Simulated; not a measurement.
Consider the formal loss of a carbene: `C[SiH](O)CF` → `[CH]F` + `C[SiH2]O`.

Program: an electronic-structure code. Geometries: PBE0-D4/def2-TZVP. ΔE: electronic, gas phase. CCSD(T)/CBS adds triple-zeta CCSD(T) − MP2 to the extrapolated MP2 energy (def2 sets, frozen cores). This one scheme is used for every species. DFT in def2-TZVPP. One conformer a species, not always the lowest.

```csv
level,ΔE (kcal/mol)
PBE-D4,96.8
PBE0-D4,98.4
B2PLYP,92.1
BLYP,86.6
r2SCAN,97.5
BHLYP,91.6
CAM-B3LYP,93.0
RPA@PBE/def2-TZVPP,84.2
```

**Question.** What does CCSD(T)/CBS give? (Best estimate.)

**Answer.** Computed: +92.6 kcal/mol. The listed levels differ from it by 4.2, 5.8, -0.5, -6.0, 4.9, -1.0, 0.4, -8.4 kcal/mol.

Largest T1 diagnostic among the species: 0.018.

At CCSD(T), def2-SVP lies −3.7 kcal/mol from the extrapolated value and def2-TZVPP −1.9 kcal/mol. In def2-TZVPP, CCSD(T) changes the Hartree–Fock value by +10.1 kcal/mol (the triples alone add +0.7 kcal/mol) and MP2 changes it by +16.6 kcal/mol.

CCSD(T)/CBS has its own doubt, a few kJ/mol and more with outer-core shells, so smaller differences from it don't rank the levels.

Wall-clock times of runs on species here (3 to 12 atoms): PBE0-D4/def2-TZVPP single point (3 runs), 0.71 to 3.4 s each; PBE0-D4/def2-TZVP vibrational analysis (3 runs), 5.5 s to 2.9 min each. They ran on 2 to 4 threads of Intel Xeon Platinum 8259CL (where recorded). Some hosts were shared, and the program was a development build.
